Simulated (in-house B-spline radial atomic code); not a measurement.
# PBE hybrid excitations of Rn6+

Method: PBE hybrid with 0.3 exact exchange. Computed with an all-electron radial atomic-structure program (B-spline basis): linear response of the closed shell [Xe] 4f14 5d10 6s2 with the functional's adiabatic kernel; scalar-relativistic (spin-free one-electron X2C), finite nucleus, no spin-orbit coupling, no double excitations, S, P, D and F terms only; shells from n = 4 respond. Only terms of natural parity with L up to 3 were computed.

Spin-orbit coupling is strong here, so these LS terms don't match observed levels.

Command:
```bash
python run_td.py task.json out
```
Settings (radii: box in bohr, nucleus in fm):
```
Z                        86
electrons                80
configuration            [Xe] 4f14 5d10 6s2
hamiltonian              x2c
method                   pbeh
box_radius               14.35
exact_exchange_fraction  0.3
rms_radius               5.6915
intervals                69
```

Run time, properties included: 6.1 s on 1 thread of Arm Neoverse N1, with other jobs on the host.

The lowest states, in the order of their Tamm-Dancoff energies; the method's threshold (minus the highest occupied level) is 86.42 eV. Labels give the largest channel, * marks a mixed state, and oscillator strengths are full-response dipole values. Semilocal kernels can invert the small singlet-triplet splittings of Rydberg terms. Energies in eV:

| state | full response | Tamm-Dancoff | oscillator strength |
| --- | --- | --- | --- |
| 6s → 6p 3P | 16.861 | 16.974 | - |
| 6s → 6p 1P | 20.636 | 21.125 | 1.74 |
| 6s → 5f 3F | 36.57 | 36.64 | - |
| 6s → 5f 1F | 37.95 | 37.97 | - |
| 6s → 6d 3D | 39.02 | 39.03 | - |
| 6s → 6d 1D | ? | ? | - |
| 6s → 7s 3S | 43.30 | 43.31 | - |
| 6s → 7s 1S | 44.17 | 44.21 | - |
| 5d → 6p 3P | 48.91 | 48.95 | - |
| 5d → 6p 3F | ? | ? | - |
| 5d → 6p 1F | 49.90 | 49.91 | - |
| 6s → 7p 3P | 50.44 | 50.45 | - |

Task: Where does 6s → 6d 1D lie?

Result: At 39.96 eV in full response, 39.99 eV in Tamm-Dancoff.

Task: Where does 5d → 6p 3F lie?

Result: At 49.32 eV in full response, 49.36 eV in Tamm-Dancoff.

Task: How large is the singlet-triplet splitting of 6s → 6p (P terms) in Tamm-Dancoff?

Result: 4.15 eV, from the unrounded values.

Task: What polarisabilities and dispersion coefficient does the method give?

Result: Dipole 4.788 bohr³, quadrupole 7.841 bohr⁵, C6 21.85 hartree·bohr⁶ for two such species.
